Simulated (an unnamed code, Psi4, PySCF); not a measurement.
Complex: GeH4 (SMILES [GeH4]) (first 5 atoms) with H4OSi (SMILES O[SiH3]); geometry from B3LYP-D3(BJ)/def2-TZVP, rigid monomers moved along the line of their centres of mass till Ge1···O6 is 3.73 Å.
(charge 0, multiplicity 1):
```xyz
11

Ge     0.39343    -0.39215     0.44314
H     -0.90285    -1.19268     0.62537
H      1.37108    -0.70008     1.58413
H      0.08432     1.11010     0.40105
H      1.04381    -0.80140    -0.89261
O     -1.02026     0.53607     3.76410
Si    -0.24686     0.42035     5.22238
H     -1.92219     0.86408     3.74297
H     -0.13622     1.74390     5.88330
H      1.09618    -0.10877     4.92014
H     -0.96118    -0.49797     6.14287
```

Monomers are frozen at their geometry in the pair; levels with a basis set take the counterpoise correction. Rows marked so take none.

Frozen-core correlation. Filled d and f shells under p-block atoms count as core. CBS: X⁻³ extrapolation of the correlation energy, Hartree–Fock from the larger set. Rows in 3-21G carry no dispersion term and start afresh at each structure; the Pople sets are all-electron and without relativity.

Codes used: unnamed code; Psi4 for SAPT; PySCF for 3-21G rows, the dispersion terms.

| level | interaction energy (kcal/mol) |
|---|---|
| HF/def2-SVPD | -0.39 |
| PBE/def2-TZVPPD | -0.66 |
| PBE-D4/def2-TZVPPD | -1.52 |
| B3LYP/3-21G (no counterpoise) | -3.66 |
| PBE0/def2-TZVPPD | -0.63 |
| SCS-MP2/def2-TZVPPD | -0.98 |
| CCSD/def2-SVPD | -1.09 |
| MP2/CBS(def2-SVPD, def2-TZVPPD) + ΔCCSD(T)/def2-SVPD | [?] |
| SAPT0/aug-cc-pVDZ | [?] |

Problem. Complete the blanks.

Solution. 
- MP2/CBS(def2-SVPD, def2-TZVPPD) + ΔCCSD(T)/def2-SVPD, interaction energy (kcal/mol): -1.26
- SAPT0/aug-cc-pVDZ, interaction energy (kcal/mol): -1.34
